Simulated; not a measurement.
All-electron atom: the xenon ion Xe11+ in [Kr] 4d6 5p1 (not the ground configuration).

All-electron calculation, scalar-relativistic Kohn-Sham, r2SCAN, spin-polarised, spherical densities, finite nucleus; open shells are filled with parallel spins first (spin-orbit coupling, left out, can overturn this in heavy ions); meta-GGA in the generalised Kohn-Sham scheme; Fermi nuclear charge, rms radius 4.7859 fm. Program: a radial shooting solver on a logarithmic mesh with Libxc functionals.

Energy parts (eV):
part                       energy
total                 -201534.170
kinetic                211999.935
electron-nucleus      -478564.410
Hartree                 69917.490
exchange-correlation    -4887.185

Orbitals (lengths in bohr, moments of r in powers of bohr; r(90%) holds 90 % of the orbital's charge):
[
 {"orbital": "1s up", "occ.": "1", "eigenvalue (eV)": "-34652.42", "<r^4>": "2.439e-06", "r(90%)": "0.0480"},
 {"orbital": "1s down", "occ.": "1", "eigenvalue (eV)": "-34652.26", "<r^4>": "2.439e-06", "r(90%)": "0.0480"},
 {"orbital": "2s up", "occ.": "1", "eigenvalue (eV)": "-5598.175", "<r^4>": "0.0004121", "r(90%)": "0.177"},
 {"orbital": "2s down", "occ.": "1", "eigenvalue (eV)": "-5595.501", "<r^4>": "0.0004119", "r(90%)": "0.177"},
 {"orbital": "2p up", "occ.": "3", "eigenvalue (eV)": "-5042.887", "<r^4>": "0.0002990", "r(90%)": "0.163"},
 {"orbital": "2p down", "occ.": "3", "eigenvalue (eV)": "-5040.788", "<r^4>": "0.0002988", "r(90%)": "0.163"},
 {"orbital": "3s up", "occ.": "1", "eigenvalue (eV)": "-1322.021", "<r^4>": "0.01723", "r(90%)": "0.448"},
 {"orbital": "3s down", "occ.": "1", "eigenvalue (eV)": "-1321.368", "<r^4>": "0.01717", "r(90%)": "0.448"},
 {"orbital": "3p up", "occ.": "3", "eigenvalue (eV)": "-1141.707", "<r^4>": "0.01807", "r(90%)": "0.455"},
 {"orbital": "3p down", "occ.": "3", "eigenvalue (eV)": "-1140.725", "<r^4>": "0.01799", "r(90%)": "0.454"},
 {"orbital": "3d up", "occ.": "5", "eigenvalue (eV)": "-875.6931", "<r^4>": "0.01554", "r(90%)": "0.438"},
 {"orbital": "3d down", "occ.": "5", "eigenvalue (eV)": "-873.6487", "<r^4>": "0.01546", "r(90%)": "0.438"},
 {"orbital": "4s up", "occ.": "1", "eigenvalue (eV)": "-405.7062", "<r^4>": "0.4238", "r(90%)": "0.994"},
 {"orbital": "4s down", "occ.": "1", "eigenvalue (eV)": "-398.0114", "<r^4>": "0.4260", "r(90%)": "0.996"},
 {"orbital": "4p up", "occ.": "3", "eigenvalue (eV)": "-345.9836", "<r^4>": "0.5343", "r(90%)": "1.06"},
 {"orbital": "4p down", "occ.": "3", "eigenvalue (eV)": "-338.2738", "<r^4>": "0.5374", "r(90%)": "1.06"},
 {"orbital": "4d up", "occ.": "5", "eigenvalue (eV)": "-257.2873", "<r^4>": "0.7960", "r(90%)": "1.17"},
 {"orbital": "4d down", "occ.": "1", "eigenvalue (eV)": "-249.5208", "<r^4>": "0.8008", "r(90%)": "1.17"},
 {"orbital": "5s up", "occ.": "0", "eigenvalue (eV)": "-173.3282", "<r^4>": "6.593", "r(90%)": "1.97"},
 {"orbital": "5s down", "occ.": "0", "eigenvalue (eV)": "-165.9854", "<r^4>": "6.842", "r(90%)": "1.99"},
 {"orbital": "4f up", "occ.": "0", "eigenvalue (eV)": "-161.9540", "<r^4>": "1.588", "r(90%)": "1.40"},
 {"orbital": "4f down", "occ.": "0", "eigenvalue (eV)": "-154.5396", "<r^4>": "1.623", "r(90%)": "1.41"},
 {"orbital": "5p up", "occ.": "1", "eigenvalue (eV)": "-152.7262", "<r^4>": "8.770", "r(90%)": "2.11"},
 {"orbital": "5p down", "occ.": "0", "eigenvalue (eV)": "-145.7144", "<r^4>": "9.372", "r(90%)": "2.15"},
 {"orbital": "5d up", "occ.": "0", "eigenvalue (eV)": "-122.1400", "<r^4>": "14.37", "r(90%)": "2.39"},
 {"orbital": "5d down", "occ.": "0", "eigenvalue (eV)": "-116.4084", "<r^4>": "16.16", "r(90%)": "2.47"},
 {"orbital": "6p up", "occ.": "0", "eigenvalue (eV)": "-86.4622", "<r^4>": "71.86", "r(90%)": "3.55"}
]

The highest occupied level is 5p up at -152.73 eV. The configuration is held as typed, so some empty levels lie below it. Summed over all electrons, <r^2> = 13.46 bohr^2, which gives a Langevin (diamagnetic) susceptibility term of -10.7 x 10^-6 cm^3/mol. The density falls to 0.001 e/bohr^3 at r = 2.55 bohr. The spin density at the nucleus is -4.069 e/bohr^3 (1s -0.835, 2s -7.237, 3s 4.454, 4s -0.450). The electron density at the nucleus is 2.805e+05 e/bohr^3 (large components only).

Run time: the run behind this needed 0.22 s of wall time on one thread (processor not recorded).
